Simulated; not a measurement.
The structure below was handed to an optimiser as a first guess. [disilylmethane]+, multiplicity 4.

```xyz
11

Si     1.4543     0.7488     0.0057
C      0.2254    -0.7270    -0.1285
Si    -1.6049    -0.2356     0.0896
H      2.8073     0.2363    -0.1318
H      1.2073     1.7294    -1.0282
H      1.2944     1.3366     1.3317
H      0.4767    -1.4803     0.6139
H      0.3540    -1.2152    -1.1079
H     -1.9461     0.7055    -0.9369
H     -1.8377     0.3479     1.3653
H     -2.4307    -1.4463    -0.0730
```
Charge +1, spin multiplicity 4.

Problem. What does the optimisation end at, by PBE0/def2-TZVP, unrestricted as run?

Solution. After 56 energy evaluations the energy has fallen by 478.4 kJ/mol and it ends as a complex of CH7Si2 + H (closest contact H4···H7 2.5 Å, total charge +1). Against the intended bonding: No longer counted as bonds: Si1–H4 (1.45 → 4.48 Å). The end point (C1): minimum of the loosely bound pieces.

Final geometry:
```xyz
11

Si     0.3852     1.6359     0.0721
C      0.2096    -0.2472    -0.6030
Si    -1.5582    -0.3926     0.2085
H      3.0742    -1.8798     0.7390
H      1.3319     2.0130    -1.0277
H      0.9556     1.5729     1.4359
H      1.0526    -0.7989    -0.1781
H      0.1396    -0.3622    -1.6848
H     -2.5418     0.2567    -0.6735
H     -1.5448     0.0954     1.6025
H     -1.5039    -1.8930     0.1090
```

At this level the state lies 383.0 kJ/mol above the end found at multiplicity 2. At the end point <S²> = 3.76. Which piece holds the charge and spin is not read from the run. Distances between the pieces and their soft modes are only loosely converged. Bonds are judged by distance (1.2 times the sum of covalent radii, 1.32 for bridging hydrogen, 1.5 where pieces are held stiffly; atoms across a flat four-ring of two O, N, S or halogen bridges, and doubly bridged s-block atoms, are not joined).
